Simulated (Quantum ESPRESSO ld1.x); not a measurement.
Input (ld1.x (Quantum ESPRESSO 7.5)):

```
 &input
    atom='Md',
    iswitch=1,
    rel=2,
    dft='PBESOL',
    config='[Hg] 5f2',
    rel_dist='energy',
    verbosity='high',
    lsmall=.true.,
    prefix='ld1',
    max_out_wfc=37,
    file_charge='ld1.rho',
 /
```

Command: `OMP_NUM_THREADS=1 ld1.x < ld1.in > ld1.out`

Output:

```
     Program LD1 v.7.5 starts

     --------------------------- All-electron run ----------------------------

     dirac relativistic calculation

     atomic number is101.00
     dft =PBESOL   lsd =0 sic =0 latt =0  beta=0.20 tr2=1.0E-14
     Exchange-correlation= PBESOL
                           (   1   4  10   8   0   0   0)
     mesh =2153 r(mesh) =  99.57185 a.u. xmin = -8.00 dx = 0.00800
     1 Ry =  13.60569312 eV, c = 137.03599908

     n l j   nl                  e(Ry)          e(Ha)          e(eV)
     Spin orbit split results
     1 0 0.5 1S 1( 2.00)  -10776.555490777   -5388.277745388-146622.5069304
     2 0 0.5 2S 1( 2.00)   -2112.962065533   -1056.481032767 -28748.3134442
     2 1 0.5 2P 1( 2.00)   -2043.037167825   -1021.518583912 -27796.9367443
     2 1 1.5 2P 1( 4.00)   -1589.809124695    -794.904562348 -21630.4550747
     3 0 0.5 3S 1( 2.00)    -571.825400088    -285.912700044  -7780.0809135
     3 1 0.5 3P 1( 2.00)    -540.329073417    -270.164536709  -7351.5515583
     3 1 1.5 3P 1( 4.00)    -433.312875666    -216.656437833  -5895.5220126
     4 0 0.5 4S 1( 2.00)    -175.697919612     -87.848959806  -2390.4919766
     4 1 0.5 4P 1( 2.00)    -161.194776056     -80.597388028  -2193.1666561
     4 1 1.5 4P 1( 4.00)    -131.879666014     -65.939833007  -1794.3142649
     3 2 1.5 3D 1( 4.00)    -385.897189158    -192.948594579  -5250.3987327
     3 2 2.5 3D 1( 6.00)    -365.546851868    -182.773425934  -4973.5182886
     5 0 0.5 5S 1( 2.00)     -63.318436843     -31.659218422   -861.4912207
     5 1 0.5 5P 1( 2.00)     -57.229118563     -28.614559281   -778.6418249
     5 1 1.5 5P 1( 4.00)     -49.129371348     -24.564685674   -668.4391499
     4 2 1.5 4D 1( 4.00)    -109.609518073     -54.804759036  -1491.3134663
     4 2 2.5 4D 1( 6.00)    -104.435603321     -52.217801660  -1420.9187699
     6 0 0.5 6S 1( 2.00)     -29.975662299     -14.987831149   -407.8396624
     5 2 1.5 5D 1( 4.00)     -40.150610827     -20.075305413   -546.2768896
     5 2 2.5 5D 1( 6.00)     -38.852991258     -19.426495629   -528.6218760
     4 3 2.5 4F 1( 6.00)     -75.147305685     -37.573652842  -1022.4311802
     4 3 3.5 4F 1( 8.00)     -73.692678926     -36.846339463  -1002.6399749
     5 3 2.5 5F 1( 2.00)     -28.179513583     -14.089756791   -383.4018142
     5 3 3.5 5F 1( 0.00)     -27.888842001     -13.944421000   -379.4470258
     Averaged results
     1 0     1S 1( 2.00)  -10776.555490777   -5388.277745388-146622.5069304
     2 0     2S 1( 2.00)   -2112.962065533   -1056.481032767 -28748.3134442
     2 1     2P 1( 6.00)   -1740.885139072    -870.442569536 -23685.9489646
     3 0     3S 1( 2.00)    -571.825400088    -285.912700044  -7780.0809135
     3 1     3P 1( 6.00)    -468.984941583    -234.492470792  -6380.8651945
     4 0     4S 1( 2.00)    -175.697919612     -87.848959806  -2390.4919766
     4 1     4P 1( 6.00)    -141.651369361     -70.825684681  -1927.2650620
     3 2     3D 1(10.00)    -373.686986784    -186.843493392  -5084.2704662
     5 0     5S 1( 2.00)     -63.318436843     -31.659218422   -861.4912207
     5 1     5P 1( 6.00)     -51.829287086     -25.914643543   -705.1733749
     4 2     4D 1(10.00)    -106.505169221     -53.252584611  -1449.0766484
     6 0     6S 1( 2.00)     -29.975662299     -14.987831149   -407.8396624
     5 2     5D 1(10.00)     -39.372039086     -19.686019543   -535.6838814
     4 3     4F 1(14.00)     -74.316090394     -37.158045197  -1011.1219200
     5 3     5F 1( 2.00)     -28.013415536     -14.006707768   -381.1419351

     final scf error:  2.7E-15 reached in  35 iterations

     Etot =  -71468.098393 Ry,  -35734.049197 Ha, -972373.014822 eV

     Ekin =   93514.145548 Ry,   46757.072774 Ha, 1272324.766987 eV
     Encl = -187530.437305 Ry,  -93765.218653 Ha,-2551481.581195 eV
     Eh   =   23641.859816 Ry,   11820.929908 Ha,  321663.889515 eV
     Exc  =   -1093.666452 Ry,    -546.833226 Ha,  -14880.090130 eV

     normalization and overlap integrals

     s(1S/1S) =  1.000000  <r> =   0.0118  <r2> =    0.0002  r(max) =   0.0067
     LC norm =  0.84006761 + SC norm =  0.15993239 =  1.00000000
     s(1S/2S) = -0.000000
     s(1S/3S) = -0.000000
     s(1S/4S) = -0.000000
     s(1S/5S) = -0.000000
     s(1S/6S) = -0.000000
     s(2S/2S) =  1.000000  <r> =   0.0485  <r2> =    0.0029  r(max) =   0.0415
     LC norm =  0.96158089 + SC norm =  0.03841911 =  1.00000000
     s(2S/3S) = -0.000000
     s(2S/4S) = -0.000000
     s(2S/5S) =  0.000000
     s(2S/6S) = -0.000000
     s(2P/2P) =  1.000000  <r> =   0.0388  <r2> =    0.0019  r(max) =   0.0296
     LC norm =  0.96145991 + SC norm =  0.03854009 =  1.00000000
     s(2P/3P) =  0.000000
     s(2P/4P) =  0.000000
     s(2P/5P) =  0.000000
     s(2P/2P) =  1.000000  <r> =   0.0503  <r2> =    0.0031  r(max) =   0.0392
     LC norm =  0.96886229 + SC norm =  0.03113771 =  1.00000000
     s(2P/3P) =  0.000000
     s(2P/4P) =  0.000000
     s(2P/5P) =  0.000000
     s(3S/3S) =  1.000000  <r> =   0.1271  <r2> =    0.0187  r(max) =   0.1182
     LC norm =  0.98665141 + SC norm =  0.01334859 =  1.00000000
     s(3S/4S) =  0.000000
     s(3S/5S) =  0.000000
     s(3S/6S) =  0.000000
     s(3P/3P) =  1.000000  <r> =   0.1188  <r2> =    0.0166  r(max) =   0.1091
     LC norm =  0.98670070 + SC norm =  0.01329930 =  1.00000000
     s(3P/4P) =  0.000000
     s(3P/5P) =  0.000000
     s(3P/3P) =  1.000000  <r> =   0.1394  <r2> =    0.0226  r(max) =   0.1291
     LC norm =  0.98889117 + SC norm =  0.01110883 =  1.00000000
     s(3P/4P) =  0.000000
     s(3P/5P) =  0.000000
     s(4S/4S) =  1.000000  <r> =   0.2738  <r2> =    0.0848  r(max) =   0.2631
     LC norm =  0.99496256 + SC norm =  0.00503744 =  1.00000000
     s(4S/5S) =  0.000000
     s(4S/6S) =  0.000000
     s(4P/4P) =  1.000000  <r> =   0.2708  <r2> =    0.0837  r(max) =   0.2589
     LC norm =  0.99507139 + SC norm =  0.00492861 =  1.00000000
     s(4P/5P) =  0.000000
     s(4P/4P) =  1.000000  <r> =   0.3098  <r2> =    0.1090  r(max) =   0.2967
     LC norm =  0.99591454 + SC norm =  0.00408546 =  1.00000000
     s(4P/5P) =  0.000000
     s(3D/3D) =  1.000000  <r> =   0.1196  <r2> =    0.0168  r(max) =   0.0992
     LC norm =  0.98899417 + SC norm =  0.01100583 =  1.00000000
     s(3D/4D) =  0.000000
     s(3D/5D) =  0.000000
     s(3D/3D) =  1.000000  <r> =   0.1254  <r2> =    0.0183  r(max) =   0.1040
     LC norm =  0.98950250 + SC norm =  0.01049750 =  1.00000000
     s(3D/4D) =  0.000000
     s(3D/5D) =  0.000000
     s(5S/5S) =  1.000000  <r> =   0.5476  <r2> =    0.3350  r(max) =   0.5320
     LC norm =  0.99817632 + SC norm =  0.00182368 =  1.00000000
     s(5S/6S) =  0.000000
     s(5P/5P) =  1.000000  <r> =   0.5613  <r2> =    0.3533  r(max) =   0.5406
     LC norm =  0.99827578 + SC norm =  0.00172422 =  1.00000000
     s(5P/5P) =  1.000000  <r> =   0.6334  <r2> =    0.4489  r(max) =   0.6095
     LC norm =  0.99856839 + SC norm =  0.00143161 =  1.00000000
     s(4D/4D) =  1.000000  <r> =   0.3029  <r2> =    0.1056  r(max) =   0.2828
     LC norm =  0.99612978 + SC norm =  0.00387022 =  1.00000000
     s(4D/5D) =  0.000000
     s(4D/4D) =  1.000000  <r> =   0.3139  <r2> =    0.1132  r(max) =   0.2920
     LC norm =  0.99632033 + SC norm =  0.00367967 =  1.00000000
     s(4D/5D) = -0.000000
     s(6S/6S) =  1.000000  <r> =   1.0152  <r2> =    1.1418  r(max) =   1.0089
     LC norm =  0.99928788 + SC norm =  0.00071212 =  1.00000000
     s(5D/5D) =  1.000000  <r> =   0.6721  <r2> =    0.5091  r(max) =   0.6395
     LC norm =  0.99874940 + SC norm =  0.00125060 =  1.00000000
     s(5D/5D) =  1.000000  <r> =   0.6927  <r2> =    0.5401  r(max) =   0.6603
     LC norm =  0.99880775 + SC norm =  0.00119225 =  1.00000000
     s(4F/4F) =  1.000000  <r> =   0.2953  <r2> =    0.1012  r(max) =   0.2429
     LC norm =  0.99665781 + SC norm =  0.00334219 =  1.00000000
     s(4F/5F) =  0.000000
     s(4F/4F) =  1.000000  <r> =   0.3005  <r2> =    0.1046  r(max) =   0.2468
     LC norm =  0.99673620 + SC norm =  0.00326380 =  1.00000000
     s(4F/5F) = -0.000000
     s(5F/5F) =  1.000000  <r> =   0.7781  <r2> =    0.6888  r(max) =   0.7153
     LC norm =  0.99908809 + SC norm =  0.00091191 =  1.00000000
     s(5F/5F) =  1.000000  <r> =   0.7877  <r2> =    0.7055  r(max) =   0.7268
     LC norm =  0.99910617 + SC norm =  0.00089383 =  1.00000000

     LC charge = 81.04870395 + SC charge =  0.95129605 = 82.00000000

     ------------------------ End of All-electron run ------------------------
```

Run on one thread of a shared host, so times are rough (Intel(R) Xeon(R) Processor @ 2.60GHz): 0.69 s of CPU time, 2 s wall, 35 iterations on 2153 mesh points.
